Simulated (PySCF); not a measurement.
# A survey of $^{33}$S NMR shifts

Non-relativistic Hamiltonian, one computed conformer, one averaged value for each set of equivalent atoms, no solvent model. Coordinates at the GFN2-xTB level; PBE0/pcSseg-1 with gauge-including orbitals; PySCF 2.14.

Shieldings were converted by a linear fit to measured shifts: $^{33}$S: δ = 158.28 − 0.937σ (rms 33.3 ppm, 20 shifts vs sulfate, solution or neat liquid). Occasional misses reach two or three times the rms, and more in compound classes unlike the fitted ones.

Task: Give the $^{33}$S shifts of `F[C@@H]1SCS[SiH2][C@H]1S[SiH3]`, `C[SiH2][Si@H]([SiH2]O[SiH3])S[SiH3]`, `C[Si@H]([SiH2]O[SiH3])S[SiH2][SiH3]`, `O=Cc1pccs1`.

Result: 
```
                                                    compound                                       environment  δ (ppm)
[F:1][C@@H:2]1[S:3][CH2:4][S:5][SiH2:6][C@H:7]1[S:8][SiH3:9]                                S3: sulfide sulfur     -251
[F:1][C@@H:2]1[S:3][CH2:4][S:5][SiH2:6][C@H:7]1[S:8][SiH3:9]  S5: sulfur bonded to C, Si, in a 6-membered ring     -439
[F:1][C@@H:2]1[S:3][CH2:4][S:5][SiH2:6][C@H:7]1[S:8][SiH3:9]                        S8: sulfur bonded to C, Si     -462
                         C[SiH2][Si@H]([SiH2]O[SiH3])S[SiH3]                             sulfur bonded to 2 Si     -648
                         C[Si@H]([SiH2]O[SiH3])S[SiH2][SiH3]                             sulfur bonded to 2 Si     -628
                                                  O=Cc1pccs1                              aromatic ring sulfur        2
```

Task: Match the shifts 219, 29, -626 ppm to `COC(=O)c1nnsc1Cl`, `[SiH3]S[SiH]([SiH3])[SiH3]`, `COc1nc(C#N)ns1`.

Result: 219: COC(=O)c1nnsc1Cl (aromatic ring sulfur); 29: COc1nc(C#N)ns1 (aromatic ring sulfur); -626: [SiH3]S[SiH]([SiH3])[SiH3] (sulfur bonded to 2 Si).

Time and hardware: 7 timed runs behind this (PBE0/pcSseg-1 NMR shielding; inputs of 10 to 22 atoms) needed 30 s to 1.9 min of wall time each (median 48 s), on one thread of various Arm Neoverse processors (where recorded). Some hosts were shared with other jobs, which can slow a run.
